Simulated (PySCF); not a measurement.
CH₃ClGa, doublet, at a GFN2-xTB geometry (such geometries of metal compounds can be far from the true shape) (the spin is typed, not shown lowest).

Input for PySCF:
```python
from pyscf import gto, scf, dft

mol = gto.M(
    atom='''
Ga    0.501768    0.313517    0.109440
C    -0.421486    1.586176   -1.419512
H    -1.349949    1.963541   -0.994626
H    -0.632999    0.938123   -2.268130
H     0.230507    2.404827   -1.710429
Cl   -0.663144   -1.443681    0.593977
''',
    basis='def2-tzvp',
    charge=0,
    spin=1,
    verbose=4,
)

mf = dft.UKS(mol)
mf.xc = 'wb97x'
mf = mf.density_fit(auxbasis='def2-universal-jkfit')
mf.kernel()
```

Problem. Give the total energy at the level DF-WB97X/def2-TZVP (PySCF).

Solution. -2425.0425 Eh

Problem. Give the number of basis functions at the level DF-WB97X/def2-TZVP.

Solution. 134

Problem. Estimate the <S^2> that DF-WB97X/def2-TZVP returns for this input.

Solution. 0.761

Problem. Predict the Mulliken (on the basis functions themselves) charges in atom order from DF-WB97X/def2-TZVP.

Solution. Ga1 0.38, C2 -0.53, H3 0.14, H4 0.15, H5 0.14, Cl6 -0.28

These values belong to the state on which the SCF converged, which isn't shown to be the lowest.
